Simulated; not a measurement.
All-electron atom: Co II in [Ne] 3p6 3d8 4d2 (not the ground configuration). Method: scalar-relativistic Kohn-Sham, PBE, spin-polarised, spherical densities, finite nucleus; open shells are filled with parallel spins first; Fermi nuclear charge, rms radius 3.7875 fm; computed with a radial shooting solver on a logarithmic mesh with Libxc functionals.

Local quantities along the radius. ELF = 1/(1 + alpha^2) is the electron localisation function; alpha = (tau - tau_W)/tau_unif compares the Pauli kinetic energy density with that of the uniform gas (summed over spins); r v_xc is r times the local exchange-correlation potential of spin up (hartree bohr); s = |grad rho|/(2 (3 pi^2)^(1/3) rho^(4/3)) is the reduced gradient; -r V(r) is the screened charge that the Kohn-Sham potential of spin up presents (atomic units). tau is taken from the large components.

| r (bohr) | ELF | alpha | r v_xc | s | -r V(r) |
|---|---|---|---|---|---|
| 0.005014 | 1.000 | 0.01958 | -0.1463 | 0.4492 | 26.54 |
| 0.006688 | 1.000 | 0.02192 | -0.1780 | 0.4495 | 26.37 |
| 0.008849 | 0.999 | 0.02556 | -0.2162 | 0.4572 | 26.15 |
| 0.01171 | 0.999 | 0.03150 | -0.2619 | 0.4729 | 25.87 |
| 0.01562 | 0.998 | 0.04208 | -0.3160 | 0.4995 | 25.49 |
| 0.02066 | 0.996 | 0.06119 | -0.3732 | 0.5383 | 25.01 |
| 0.02756 | 0.990 | 0.1017 | -0.4319 | 0.5955 | 24.38 |
| 0.03646 | 0.964 | 0.1921 | -0.4811 | 0.6696 | 23.61 |
| 0.04863 | 0.846 | 0.4267 | -0.5153 | 0.7510 | 22.65 |
| 0.06434 | 0.523 | 0.9547 | -0.5310 | 0.7644 | 21.51 |
| 0.08582 | 0.294 | 1.550 | -0.5416 | 0.5763 | 20.12 |
| 0.1136 | 0.400 | 1.225 | -0.6268 | 0.3385 | 18.60 |
| 0.1514 | 0.689 | 0.6718 | -0.7775 | 0.3271 | 16.86 |
| 0.2004 | 0.803 | 0.4957 | -0.8666 | 0.4696 | 14.99 |
| 0.2673 | 0.673 | 0.6966 | -0.8570 | 0.6718 | 12.96 |
| 0.3536 | 0.275 | 1.624 | -0.7837 | 0.6817 | 10.91 |
| 0.4679 | 0.278 | 1.612 | -0.8603 | 0.3174 | 8.961 |
| 0.6241 | 0.587 | 0.8391 | -1.052 | 0.3140 | 7.074 |
| 0.8257 | 0.667 | 0.7059 | -1.110 | 0.5171 | 5.420 |
| 1.101 | 0.537 | 0.9279 | -1.012 | 0.8233 | 4.126 |
| 1.457 | 0.251 | 1.728 | -0.8089 | 1.293 | 3.258 |
| 1.944 | 0.042 | 4.752 | -0.6371 | 1.821 | 2.673 |
| 2.572 | 0.028 | 5.872 | -0.4364 | 0.8832 | 2.146 |
| 3.43 | 0.135 | 2.532 | -0.7695 | 0.4762 | 2.165 |
| 4.538 | 0.185 | 2.100 | -0.8311 | 1.018 | 1.991 |
| 6.053 | 0.101 | 2.985 | -0.6026 | 2.129 | 1.641 |
| 8.008 | 0.020 | 6.917 | -0.4848 | 4.675 | 1.490 |
| 10.68 | 0.001 | 30.93 | -0.3097 | 14.30 | 1.310 |

On this mesh the ELF has minima near r = 0.086, 0.41, 2.2 bohr, which separate the shells, and maxima near 0.20 (0.80), 0.83 (0.67), 4.5 (0.18).

Timing: the calculation behind this needed 0.23 s of wall time on one thread of Intel Xeon Platinum 8259CL. The host was shared with other jobs.
